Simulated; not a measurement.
Consider the ligand exchange at the Si–N bond: `[SiH3][N]([SiH3])[AlH][Cl]` + `CCO` → `CCO[SiH3]` + `[SiH3][NH][AlH][Cl]`.

Computed with an electronic-structure code on PBE0-D4/def2-TZVP structures; ΔE is electronic, products minus reactants. CBS: MP2 limit from def2 TZ/QZ plus the TZ coupled-cluster correction, frozen cores. Functionals use def2-TZVPP. HSE06 is defined as in plane-wave codes. One conformer a species, not always the lowest.

```json
{"level": "PBE-D4", "ΔE (kcal/mol)": "-6.7", "difference from CCSD(T)/CBS": "0.9"}
{"level": "BLYP-D4", "ΔE (kcal/mol)": "-8.7", "difference from CCSD(T)/CBS": "-1.1"}
{"level": "r2SCAN0-D4", "ΔE (kcal/mol)": "-7.8", "difference from CCSD(T)/CBS": "-0.2"}
{"level": "HSE06-D4", "ΔE (kcal/mol)": "-6.7", "difference from CCSD(T)/CBS": "0.9"}
{"level": "BHLYP-D4", "ΔE (kcal/mol)": "-8.6", "difference from CCSD(T)/CBS": "-1.0"}
{"level": "CAM-B3LYP-D4", "ΔE (kcal/mol)": "-9.6", "difference from CCSD(T)/CBS": "-2.0"}
{"level": "B2PLYP", "ΔE (kcal/mol)": "-9.7", "difference from CCSD(T)/CBS": "-2.1"}
{"level": "PBE-QIDH", "ΔE (kcal/mol)": "-7.5", "difference from CCSD(T)/CBS": "0.1"}
{"level": "PBE", "ΔE (kcal/mol)": "-8.0", "difference from CCSD(T)/CBS": "-0.4"}
{"level": "BHLYP", "ΔE (kcal/mol)": "-10.8", "difference from CCSD(T)/CBS": "-3.2"}
{"level": "LC-ωPBE", "ΔE (kcal/mol)": "-8.2", "difference from CCSD(T)/CBS": "-0.6"}
{"level": "CCSD(T)/def2-SVP", "ΔE (kcal/mol)": "-6.8", "difference from CCSD(T)/CBS": "0.8"}
{"level": "HF/def2-TZVPP", "ΔE (kcal/mol)": "-11.9", "difference from CCSD(T)/CBS": "-4.3"}
{"level": "MP2/def2-QZVPP", "ΔE (kcal/mol)": "-7.6", "difference from CCSD(T)/CBS": "0.0"}
{"level": "MP2/CBS(def2)", "ΔE (kcal/mol)": "-7.6", "difference from CCSD(T)/CBS": "0.0"}
{"level": "CCSD/CBS(def2)", "ΔE (kcal/mol)": "-8.3", "difference from CCSD(T)/CBS": "-0.7"}
{"level": "CCSD(T)/CBS", "ΔE (kcal/mol)": "-7.6", "difference from CCSD(T)/CBS": "0"}
```

Largest T1 diagnostic among the species: 0.011.

At CCSD(T), def2-SVP lies +0.8 kcal/mol from the extrapolated value and def2-TZVPP −0.1 kcal/mol. Leaving LDA and LC-ωPBE aside and taking each functional with its dispersion term where it has one, the values, not all of them listed here, spread over 3.4 kcal/mol, from B2PLYP to revPBE-D4. LDA lies +1.1 kcal/mol from PBE without D4.

CCSD(T)/CBS has its own doubt, a few kJ/mol and more with outer-core shells, so smaller differences from it don't rank the levels.

Wall times of runs on species here (9 to 12 atoms): revPBE-D4/def2-TZVPP single point (4 runs), 1.8 to 7 s each on 2 to 4 threads, plus one NVIDIA H100 GPU for one of the runs; PBE0-D4/def2-TZVPP single point (4 runs), 2.2 to 9.5 s each on 2 to 4 threads, plus one NVIDIA H100 GPU for one of the runs; r2SCAN0-D4/def2-TZVPP single point (4 runs), 3.4 to 10 s each on 2 to 4 threads, plus one NVIDIA H100 GPU for one of the runs; PBE0-D4/def2-TZVP vibrational analysis (4 runs), 63 s to 3.2 min each on 2 to 4 threads, plus one NVIDIA H100 GPU for one of the runs. They ran on AMD EPYC 7R13 or Arm Neoverse V1 (where recorded). Some hosts and some GPUs were shared with other jobs. The program was a development build.
